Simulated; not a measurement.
A set of 12 reactions (group exchange), with CCSD(T)/CBS values in kJ/mol:

```csv
reaction,ΔE
`O[SiH]([SiH3])[AlH][Cl]` + `[SiH3]B1C[SiH2]1` → `[SiH3]B1C[SiH]1[SiH3]` + `O[SiH2][AlH][Cl]`,-9.6
`CS[Si](F)(F)Cl` + `C[S][GeH2][Cl]` → `F[Si](F)(Cl)[S][GeH2][Cl]` + `CSC`,-6.0
`[CH3][GeH2][Br]` + BH₃ → `[BH2][GeH2][Br]` + CH₄,-6.7
`[AlH2][SiH2]P` + `CN(C)C` → `CN(C)[CH2][AlH2]` + `[SiH3]P`,24.1
`CN(C)B(F)F` + `CNBN` → `CNB(C)N` + `CNB(F)F`,-62.5
`NB(F)Cl` + `C[SiH3]` → `C[SiH2]B(N)F` + HCl,104.5
`P[Se][SiH2][SeH]` + CH₃OH → `O[SiH2][SeH]` + `C[Se]P`,-82.1
`[Cl][Ge]([Cl])([Cl])[Br]` + `F/C=C(/F)I` → `[Cl][Ge]([Cl])([Cl])[I]` + `F/C=C(\F)Br`,4.3
`[CH3][Al]([Br])[Br]` + `[CH3][InH][CH3]` → `[CH3][In]([CH3])[CH3]` + `[Br][AlH][Br]`,25.5
`C=C[CH2][GaH][Cl]` + CH₄ → `C[CH2][GaH][Cl]` + `C=C`,28.4
`CC[Se][SiH2]C` + `FC(F)F` → `C[SiH2]C(F)(F)F` + `CC[SeH]`,91.6
`CB[Te]C` + GeH₄ → `C[Te][GeH3]` + `BC`,22.0
```

Calculated with an electronic-structure code (gas phase, PBE0-D4/def2-TZVP geometries, no zero-point term in ΔE). CBS: MP2 limit from def2 TZ/QZ plus the TZ coupled-cluster correction, frozen cores. This one scheme is used for every species. Double bonds are as drawn, so ΔE can hold a change between cis and trans. DFT in def2-TZVPP. B3LYP here is the variant with VWN-RPA as its local correlation; programs differ in this. def2 core potentials past Kr. For Br, Ga, Ge, I, In, Se, Te outer-core shells are correlated without core-valence functions, which leaves a few kJ/mol of doubt a bond. Scalar relativity is left out up to krypton. Each species was taken in one conformer, which may not be the lowest.

Question: Give the mean, mean absolute and largest difference (level minus CCSD(T)/CBS, kJ/mol) for: PBE0-D4, ωB97X-V, B2PLYP, PBE, B3LYP, HF/def2-TZVPP, MP2/def2-TZVPP, CCSD/def2-TZVPP, CCSD(T)/def2-TZVPP, HF/def2-QZVPP, MP2/def2-QZVPP, HF/CBS(def2), MP2/CBS(def2), CCSD/CBS(def2). (Best estimate.)

Answer: the program gave:
```
             level  mean  mean absolute  largest
           PBE0-D4   1.8            3.9     10.1
           ωB97X-V  -0.3            2.5     -9.0
            B2PLYP  -0.1            2.6      6.0
               PBE   0.8            5.6    -10.8
             B3LYP  -0.9            4.4    -12.9
     HF/def2-TZVPP   0.2            6.8    -24.0
    MP2/def2-TZVPP   1.4            4.2      8.8
   CCSD/def2-TZVPP   0.2            1.6     -3.8
CCSD(T)/def2-TZVPP   0.7            1.4      3.5
     HF/def2-QZVPP  -0.2            6.8    -23.9
    MP2/def2-QZVPP   0.9            4.1      9.1
      HF/CBS(def2)  -0.2            6.7    -23.9
     MP2/CBS(def2)   0.7            4.1      9.7
    CCSD/CBS(def2)  -0.5            1.2     -4.9
```

The largest T1 diagnostic in the set is 0.015, for `[SiH3]B1C[SiH]1[SiH3]` (customary mark 0.02).

CCSD(T)/CBS is a level of theory with its own doubt, and the functionals carry their triple-zeta basis error, so these figures describe this set and don't rank the functionals.

Wall times of runs on species here (2 to 15 atoms): PBE0-D4/def2-TZVPP single point (47 runs), 0.2 to 19 s each on 2 to 4 threads, plus one NVIDIA H100 GPU for 2 of the runs; CCSD(T)/def2-QZVPP single point (9 runs), 0.95 to 87 s each on 2 to 4 threads, plus one NVIDIA H100 GPU for 3 of the runs; wB97X-V/def2-TZVPP single point (47 runs), 0.6 to 30 s each on 2 to 4 threads, plus one NVIDIA H100 GPU for 2 of the runs; PBE0-D4/def2-TZVP relaxation (47 runs), 0.65 s to 3.4 min each on 2 to 4 threads, plus one NVIDIA H100 GPU for 2 of the runs; CCSD(T)/def2-TZVPP single point (47 runs), 0.25 s to 13 min each on 2 to 4 threads, plus one NVIDIA H100 GPU for 2 of the runs; PBE0-D4/def2-TZVP vibrational analysis (41 runs), 1.5 s to 7.7 min each on 2 to 4 threads. They ran on various AMD EPYC, Arm Neoverse and Intel Xeon processors (where recorded). Some hosts and some GPUs were shared, so the times are rough. The program was a development build.
